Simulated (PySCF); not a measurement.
From one molecule to another.

First species: C5H5NS.
Geometry (GFN2-xTB, Å), atoms numbered from 1 in this order:
```
atom  x, y, z in Å
C1    -1.9506   -0.6899    0.2794
C2    -1.1506    0.2645   -0.1801
C3     0.2964    0.2453   -0.1171
C4     1.1181   -0.7738    0.4356
N5     2.4034   -0.5755    0.3807
S6     2.7497    0.8502   -0.3374
C7     1.1087    1.2453   -0.5994
H8    -3.0207   -0.6097    0.1996
H9    -1.5738   -1.5813    0.7505
H10   -1.5722    1.1459   -0.6465
H11    0.7633   -1.6830    0.8881
H12    0.8296    2.1614   -1.0795
```

Second species: ethyl isothiocyanate, C3H5NS.
SMILES: `S=C=NCC`

Levels: PBE0/pcSseg-1 for dipole moment, HOMO energy, LUMO energy and HOMO–LUMO gap; GFN2-xTB for rotational constant A and rotational constant C. Geometries: GFN2-xTB. All species are isolated and taken at one optimised geometry, non-relativistic unless stated; the electronic structure was computed with PySCF and density fitting.

Dipoles, sizes and rotational constants follow the conformer. The torsions of the flexible species, by atom-mapped SMILES:
- `[CH2:1]=[CH:2][c:3]1[cH:4][n:5][s:6][cH:7]1`: C1–C2–C3–C4 0°
- `[CH3:1][CH2:2][N:3]=[C:4]=[S:5]`: C1–C2–N3–C4 -3°

```json
{"property": "dipole moment", "column X": "3.53 D", "column Y": "2.35 D"}
{"property": "HOMO energy", "column X": "-7.02 eV", "column Y": "-6.91 eV"}
{"property": "LUMO energy", "column X": "-0.36 eV", "column Y": "-1.17 eV"}
{"property": "HOMO–LUMO gap", "column X": "6.66 eV", "column Y": "5.74 eV"}
{"property": "rotational constant A", "column X": "15.376 GHz", "column Y": "7.135 GHz"}
{"property": "rotational constant C", "column X": "1.606 GHz", "column Y": "1.245 GHz"}
```

(1) Which column belongs to which species?

(2) How does each property change from the first species to the second?

Answers

(1) Column X is the second species and column Y the first. The first has 12 atoms and 58 electrons, the second 10 and 46.

(2) dipole moment +1.18 D; HOMO energy -0.11 eV; LUMO energy +0.81 eV; HOMO–LUMO gap +0.92 eV; rotational constant A +8.241 GHz; rotational constant C +0.361 GHz.

On the first: A dipole of 2.35 D is allowed in Cs, and pure rotational transitions are dipole-allowed. The dipole equals about 7.8 × 10⁻³⁰ C·m (1 D = 3.33564 × 10⁻³⁰ C·m).

On the second: The dipole matches unit charges of opposite sign 0.73 Å apart (1 e·Å = 4.8032 D).

Cost: of two timed runs behind this (PBE0/pcSseg-1 NMR shielding; inputs of 10 to 12 atoms), the shorter took 9 s of wall time and the longer 15 s, on one thread (processor not recorded).
